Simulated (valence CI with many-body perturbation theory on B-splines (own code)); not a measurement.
The numbers below are computed, except where a source is named.
## Hyperfine factors and g values of Rg71+

Method: relativistic CI+MBPT: four valence electrons over a frozen Dirac-Fock core [Kr], radial functions for each j: 9 s, 9 p, 10 d, 8 f, 5 g, 3 h, 1 i, with the one-electron correlation potential Σ1, the two-electron term Σ2, the three-electron term Σ3, Breit, model QED; selected CI, second order for the rest (own B-spline code, finite nucleus).

The last digits are not significant, and no measured levels were compared; by estimate large intervals hold to a few tenths of a per cent, small ones and those within an open d or f shell to about a per cent. The list stops below the first excitations out of the core. Only levels of the ground parity were solved; by the run's estimate the other parity begins above the list, which can be wrong where configurations are misplaced. The start configuration was taken from a lighter ion of the sequence.

A/g_I is the dipole constant over the nuclear g factor μ/I (μ in nuclear magnetons, uniformly magnetised nucleus), B/Q the quadrupole constant per barn. Both hold the static response of the core; the bare values leave it out. Large factors of s and p1/2 electrons are usually good to 5 to 10 %; those of open d and f shells near neutrality can be off by tens of per cent, and small factors of p3/2, d and f electrons come from cancelling terms and can be off by a factor of two or in sign, in half-filled shells by more. B is blank for J = 1/2, where it vanishes, and for nearly pure S terms. Energies count from the lowest level. Levels with J = 0 are left out.

Levels are named by their leading jj configuration (3d3/2^4 stands for four electrons in 3d with j = 3/2), which in mixed levels can hold well under half, so a name can repeat and another be missing.

```tsv
Level	E (cm⁻¹)	g	A/g_I (MHz)	A/g_I bare	B/Q (MHz/b)	B/Q bare
(4d3/2^3 4d5/2) J=1	1170700	1.489	-24300	-18400	22100	20900
(4d3/2^3 4d5/2) J=4	1239900	1.043	85900	87500	-8560	-10300
(4d3/2^3 4d5/2) J=2	1263400	1.160	57000	59800	116000	112000
(4d3/2^3 4d5/2) J=3	1278500	1.079	77400	79500	89500	85800
```

The run behind this took 76 s of wall time on one thread of Arm Neoverse V1. The host was shared with other jobs, which can slow a run.
